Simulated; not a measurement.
`C=C(F)[SiH](O)F` + `OC(F)BCl` → `O[C@@H](F)[Si@H](O)F` + `C=C(F)BCl`  (redistribution)

Program: an electronic-structure code. Geometries: PBE0-D4/def2-TZVP. ΔE: electronic, gas phase. CBS: MP2 limit from def2 TZ/QZ plus the TZ coupled-cluster correction, frozen cores. DFT in def2-TZVPP. B3LYP here is the variant with VWN-RPA as its local correlation; programs differ in this. HSE06 is defined as in plane-wave codes. One conformer a species, not always the lowest.

| level | ΔE (kJ/mol) | difference from CCSD(T)/CBS |
| --- | --- | --- |
| LDA (SPW92) | -28.9 | -10.5 |
| PBE-D4 | -24.8 | -6.4 |
| revPBE-D4 | -24.2 | -5.8 |
| r2SCAN-D4 | -24.2 | -5.8 |
| B97M-V | -23.7 | -5.3 |
| PBE0-D4 | -22.4 | -4.0 |
| B3LYP-D4 | -21.8 | -3.4 |
| r2SCANh-D4 | -23.4 | -5.0 |
| r2SCAN0-D4 | -22.2 | -3.8 |
| HSE06-D4 | -22.6 | -4.2 |
| BHLYP-D4 | -18.9 | -0.5 |
| CAM-B3LYP-D4 | -19.9 | -1.5 |
| ωB97X-V | -18.6 | -0.2 |
| ωB97M-V | -20.0 | -1.6 |
| B2PLYP | -20.0 | -1.6 |
| PBE-QIDH | -19.8 | -1.4 |
| revPBE | -22.6 | -4.2 |
| BLYP | -22.5 | -4.1 |
| r2SCAN | -24.2 | -5.8 |
| PBE0 | -22.3 | -3.9 |
| B3LYP | -21.3 | -2.9 |
| r2SCAN0 | -22.2 | -3.8 |
| HSE06 | -22.5 | -4.1 |
| BHLYP | -18.8 | -0.4 |
| CAM-B3LYP | -19.7 | -1.3 |
| LC-ωPBE | -17.6 | 0.8 |
| RPA@PBE/def2-TZVPP | -17.9 | 0.5 |
| HF/def2-SVP | -11.4 | 7.0 |
| CCSD/def2-SVP | -15.3 | 3.1 |
| CCSD(T)/def2-SVP | -16.9 | 1.5 |
| HF/def2-TZVPP | -12.2 | 6.2 |
| SCS-MP2/def2-TZVPP | -17.3 | 1.1 |
| CCSD/def2-TZVPP | -16.1 | 2.3 |
| CCSD(T)/def2-TZVPP | -17.7 | 0.7 |
| HF/def2-QZVPP | -12.2 | 6.2 |
| MP2/def2-QZVPP | -19.3 | -0.9 |
| SCS-MP2/def2-QZVPP | -17.6 | 0.8 |
| HF/CBS(def2) | -12.2 | 6.2 |
| MP2/CBS(def2) | -19.6 | -1.2 |
| CCSD/CBS(def2) | -16.8 | 1.6 |
| CCSD(T)/CBS | -18.4 | 0 |

Largest T1 diagnostic among the species: 0.013.

From BLYP to BHLYP (50 % exact exchange), in def2-TZVPP and without D4, ΔE moves by +3.8 kJ/mol. Leaving LDA and LC-ωPBE aside and taking each functional with its dispersion term where it has one, the values spread over 6.3 kJ/mol, from PBE-D4 to ωB97X-V. LDA lies −4.3 kJ/mol from PBE without D4. In def2-TZVPP, CCSD(T) changes the Hartree–Fock value by −5.6 kJ/mol (the triples alone add −1.6 kJ/mol) and MP2 changes it by −6.8 kJ/mol.

CCSD(T)/CBS has its own doubt, a few kJ/mol and more with outer-core shells, so smaller differences from it don't rank the levels.

Wall-clock times of runs on species here (8 to 10 atoms): revPBE-D4/def2-TZVPP single point (4 runs), 0.95 to 2.3 s each; BHLYP-D4/def2-TZVPP single point (4 runs), 1.4 to 3.5 s each; r2SCANh-D4/def2-TZVPP single point (4 runs), 1.9 to 6 s each; r2SCAN-D4/def2-TZVPP single point (4 runs), 1.9 to 6 s each; MP2/def2-QZVPP single point (4 runs), 9 to 25 s each; CCSD(T)/def2-TZVPP single point (4 runs), 32 s to 4.2 min each. They ran on 2 to 4 threads of various AMD EPYC and Arm Neoverse processors (where recorded). Some hosts were shared with other jobs. The program was a development build.
